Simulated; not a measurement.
An input meant for Cd(OMe)2 (C₂H₆CdO₂) (charge 0, singlet).

```yaml
crystal:
  periodic: [false, false, false]
  atoms:
    - {symbol: Cd, position_ang: [0.005340, 0.000628, 0.000370]}
    - {symbol: O, position_ang: [0.002969, -0.171388, 1.968747]}
    - {symbol: C, position_ang: [0.089902, -1.399414, 2.637323]}
    - {symbol: H, position_ang: [-0.744831, -2.096325, 2.410298]}
    - {symbol: H, position_ang: [0.053830, -1.209563, 3.727568]}
    - {symbol: H, position_ang: [1.034522, -1.950911, 2.443410]}
    - {symbol: O, position_ang: [0.008020, 0.172617, -1.968079]}
    - {symbol: C, position_ang: [-0.091227, 1.399247, -2.637409]}
    - {symbol: H, position_ang: [-1.034233, 1.949326, -2.432021]}
    - {symbol: H, position_ang: [-0.069404, 1.207705, -3.727740]}
    - {symbol: H, position_ang: [0.745102, 2.098098, -2.422456]}
basis:
  gaussian: {orbitals: def2-TZVP, fitting: {mean_field: def2-universal-jkfit}}
magnetization: {spin_polarized: true, initial_magnetization: 1}
hamiltonian: {xc: {name: HF}, pseudopotentials: {relativity: scalar}}
scf: {omitted_lower_state_checks: [starts]}
```

```sh
$ dft run in.yaml --threads 4 --pin off --events-out ev --progress --plain --max-ram 3916MiB
```

**Question.** Predict how the program answers.

**Answer.** The input was rejected before any iteration. The number of unpaired electrons doesn't fit the electron count.
```
Error: a molecule whose nuclei and cores have a total charge of 54 cannot have a net charge of 0 together with 1 unpaired electrons
```

Time and hardware: the run behind this (11 atoms in its input) lasted 0.05 s of wall time on 4 threads of Arm Neoverse V1. The host was shared with other jobs. The program was a development build.
